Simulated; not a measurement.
Values are calculated unless marked as measured or tabulated.
U XXXII, configuration [Kr] 4d10 4f14 5s1. Code: a radial shooting solver on a logarithmic mesh with Libxc functionals. Model: Dirac Kohn-Sham, exchange-only PBE, spin-unpolarised, spherical densities, finite nucleus; Fermi nuclear charge, rms radius 5.8571 fm.

Unscreened Slater integrals over Kohn-Sham orbitals (hartree). Large and small components are both included.

F0(5s1/2,5s1/2): 1.4687
F0(5s1/2,4f7/2): 1.7553
G3(5s1/2,4f7/2): 0.20779
F0(5s1/2,4f5/2): 1.7602
G3(5s1/2,4f5/2): 0.20335
F0(5s1/2,4d5/2): 1.7446
G2(5s1/2,4d5/2): 0.21500
F0(4f7/2,4f7/2): 2.6490
F2(4f7/2,4f7/2): 1.3829
F4(4f7/2,4f7/2): 0.89705
F6(4f7/2,4f7/2): 0.65452
F0(4f7/2,4f5/2): 2.6670
F2(4f7/2,4f5/2): 1.3899
F4(4f7/2,4f5/2): 0.90111
G2(4f7/2,4f5/2): 1.3768
G4(4f7/2,4f5/2): 0.89299
G6(4f7/2,4f5/2): 0.65152
F0(4f7/2,4d5/2): 2.5701
F2(4f7/2,4d5/2): 1.2814
F4(4f7/2,4d5/2): 0.83147
G1(4f7/2,4d5/2): 1.3759
G3(4f7/2,4d5/2): 0.92569
G5(4f7/2,4d5/2): 0.67294
F0(4f5/2,4f5/2): 2.6855
F2(4f5/2,4f5/2): 1.3976
F4(4f5/2,4f5/2): 0.90567
F0(4f5/2,4d5/2): 2.5860
F2(4f5/2,4d5/2): 1.2828
F4(4f5/2,4d5/2): 0.83031
G1(4f5/2,4d5/2): 1.3635
G3(4f5/2,4d5/2): 0.91795
G5(4f5/2,4d5/2): 0.66744
F0(4d5/2,4d5/2): 2.5344
F2(4d5/2,4d5/2): 1.2926
F4(4d5/2,4d5/2): 0.87431

The run behind this took 0.12 s of wall time on one thread (processor not recorded).
